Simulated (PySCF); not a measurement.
In(H)2(OH)(MeCN) (C2H6InNO), SMILES N#CC.[OH][InH2] (of its parts, which are bonded in the computed structure), neutral, multiplicity 1. Atoms are numbered in the order given.

```xyz
11

In    -0.9521     0.1877     0.0429
H     -1.4914    -0.8414     1.3123
H     -1.6330     0.7504    -1.4427
O      0.6261     1.3434     0.7041
H      0.7425     2.1252     0.1471
C      2.9972    -0.5741     0.1076
C      1.8024    -1.1439    -0.4843
N      0.7744    -1.4899    -0.8968
H      2.6306     0.3515     0.5939
H      3.7461    -0.3380    -0.6621
H      3.4312    -1.2556     0.8534
```
Charge 0, spin multiplicity 1.

Coordinates come from a B3LYP-D3(BJ)/def2-SVP optimisation. The structure was generated by enumeration; whether it is a known compound was not checked. The def2 effective core potentials stand for the cores of In; spin–orbit coupling is left out.

All values below come from B3LYP-D3(BJ)/def2-SVP run with PySCF.

Frequencies are harmonic and unscaled.

Computed normal modes with their intensities:
```json
[
 {"mode": "1", "ν (cm⁻¹)": "67", "IR (km/mol)": "6.5", "Raman (Å⁴/amu)": "1.9", "depolarisation": "0.73", "moving atoms (share of kinetic energy)": "N 28 %, O 24 %, H 22 %, C 21 %"},
 {"mode": "2", "ν (cm⁻¹)": "98", "IR (km/mol)": "7.8", "Raman (Å⁴/amu)": "1.2", "depolarisation": "0.74", "moving atoms (share of kinetic energy)": "C 44 %, N 18 %, H 17 %, In 14 %"},
 {"mode": "3", "ν (cm⁻¹)": "157", "IR (km/mol)": "32.8", "Raman (Å⁴/amu)": "1.8", "depolarisation": "0.71", "moving atoms (share of kinetic energy)": "N 62 %, C 18 %, In 15 %"},
 {"mode": "4", "ν (cm⁻¹)": "173", "IR (km/mol)": "20.6", "Raman (Å⁴/amu)": "0.7", "depolarisation": "0.72", "moving atoms (share of kinetic energy)": "O 64 %, H 18 %, C 16 %"},
 {"mode": "5", "ν (cm⁻¹)": "199", "IR (km/mol)": "22.6", "Raman (Å⁴/amu)": "0.3", "depolarisation": "0.66", "moving atoms (share of kinetic energy)": "H 86 %, O 10 %"},
 {"mode": "6", "ν (cm⁻¹)": "288", "IR (km/mol)": "30.0", "Raman (Å⁴/amu)": "14.3", "depolarisation": "0.75", "moving atoms (share of kinetic energy)": "H 93 %"},
 {"mode": "7", "ν (cm⁻¹)": "374", "IR (km/mol)": "61.7", "Raman (Å⁴/amu)": "8.6", "depolarisation": "0.74", "moving atoms (share of kinetic energy)": "H 90 %"},
 {"mode": "8", "ν (cm⁻¹)": "386", "IR (km/mol)": "1.7", "Raman (Å⁴/amu)": "6.4", "depolarisation": "0.63", "moving atoms (share of kinetic energy)": "C 48 %, H 30 %, N 21 %"},
 {"mode": "9", "ν (cm⁻¹)": "389", "IR (km/mol)": "4.5", "Raman (Å⁴/amu)": "4.8", "depolarisation": "0.62", "moving atoms (share of kinetic energy)": "C 55 %, N 23 %, H 22 %"},
 {"mode": "10", "ν (cm⁻¹)": "391", "IR (km/mol)": "57.4", "Raman (Å⁴/amu)": "10.5", "depolarisation": "0.75", "moving atoms (share of kinetic energy)": "H 87 %"},
 {"mode": "11", "ν (cm⁻¹)": "518", "IR (km/mol)": "145.7", "Raman (Å⁴/amu)": "5.4", "depolarisation": "0.02", "moving atoms (share of kinetic energy)": "O 66 %, H 19 %, In 14 %"},
 {"mode": "12", "ν (cm⁻¹)": "565", "IR (km/mol)": "144.9", "Raman (Å⁴/amu)": "5.7", "depolarisation": "0.66", "moving atoms (share of kinetic energy)": "H 96 %"},
 {"mode": "13", "ν (cm⁻¹)": "586", "IR (km/mol)": "48.7", "Raman (Å⁴/amu)": "18.5", "depolarisation": "0.69", "moving atoms (share of kinetic energy)": "H 82 %, O 18 %"},
 {"mode": "14", "ν (cm⁻¹)": "789", "IR (km/mol)": "73.4", "Raman (Å⁴/amu)": "1.9", "depolarisation": "0.75", "moving atoms (share of kinetic energy)": "H 92 %"},
 {"mode": "15", "ν (cm⁻¹)": "949", "IR (km/mol)": "3.3", "Raman (Å⁴/amu)": "2.9", "depolarisation": "0.09", "moving atoms (share of kinetic energy)": "C 55 %, N 27 %, H 18 %"},
 {"mode": "16", "ν (cm⁻¹)": "1032", "IR (km/mol)": "19.6", "Raman (Å⁴/amu)": "1.1", "depolarisation": "0.60", "moving atoms (share of kinetic energy)": "H 65 %, C 35 %"},
 {"mode": "17", "ν (cm⁻¹)": "1061", "IR (km/mol)": "1.7", "Raman (Å⁴/amu)": "0.7", "depolarisation": "0.71", "moving atoms (share of kinetic energy)": "H 67 %, C 33 %"},
 {"mode": "18", "ν (cm⁻¹)": "1358", "IR (km/mol)": "17.6", "Raman (Å⁴/amu)": "11.8", "depolarisation": "0.75", "moving atoms (share of kinetic energy)": "H 79 %, C 21 %"},
 {"mode": "19", "ν (cm⁻¹)": "1427", "IR (km/mol)": "3.6", "Raman (Å⁴/amu)": "22.7", "depolarisation": "0.64", "moving atoms (share of kinetic energy)": "H 95 %"},
 {"mode": "20", "ν (cm⁻¹)": "1458", "IR (km/mol)": "9.4", "Raman (Å⁴/amu)": "11.2", "depolarisation": "0.74", "moving atoms (share of kinetic energy)": "H 97 %"},
 {"mode": "21", "ν (cm⁻¹)": "1781", "IR (km/mol)": "142.3", "Raman (Å⁴/amu)": "242.8", "depolarisation": "0.18", "moving atoms (share of kinetic energy)": "H 99 %"},
 {"mode": "22", "ν (cm⁻¹)": "1813", "IR (km/mol)": "196.1", "Raman (Å⁴/amu)": "135.4", "depolarisation": "0.27", "moving atoms (share of kinetic energy)": "H 99 %"},
 {"mode": "23", "ν (cm⁻¹)": "2361", "IR (km/mol)": "56.2", "Raman (Å⁴/amu)": "82.2", "depolarisation": "0.19", "moving atoms (share of kinetic energy)": "C 62 %, N 38 %"},
 {"mode": "24", "ν (cm⁻¹)": "2995", "IR (km/mol)": "48.5", "Raman (Å⁴/amu)": "172.8", "depolarisation": "0.05", "moving atoms (share of kinetic energy)": "H 96 %"},
 {"mode": "25", "ν (cm⁻¹)": "3114", "IR (km/mol)": "15.5", "Raman (Å⁴/amu)": "72.5", "depolarisation": "0.31", "moving atoms (share of kinetic energy)": "H 92 %, C 8 %"},
 {"mode": "26", "ν (cm⁻¹)": "3151", "IR (km/mol)": "0.0", "Raman (Å⁴/amu)": "91.2", "depolarisation": "0.75", "moving atoms (share of kinetic energy)": "H 90 %, C 10 %"},
 {"mode": "27", "ν (cm⁻¹)": "3823", "IR (km/mol)": "18.6", "Raman (Å⁴/amu)": "103.3", "depolarisation": "0.26", "moving atoms (share of kinetic energy)": "H 94 %"}
]
```
